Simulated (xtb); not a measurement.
Isomers of C2H2N2. All species are isolated molecules in the gas phase. Strings in code marks are SMILES.

Quantity: electronic energy of isomers of C2H2N2 relative to `C=NC#N`, in eV.

Case: `N=C=C=N`. Geometry of `C(=C=N)=N` (neutral, multiplicity 1, Å):

```xyz
6

N      1.8425    -0.2243     0.1060
C      0.6201    -0.1186     0.0861
C     -0.6201     0.1183    -0.1551
N     -1.8425     0.2245    -0.1743
H      2.3996     0.1704    -0.6520
H     -2.3996    -0.1704     0.5835
```

**Question.** Give the electronic energy of isomers of C2H2N2 relative to `C=NC#N` at the level GFN2-xTB (xtb).

**Answer.** 1.33 eV.
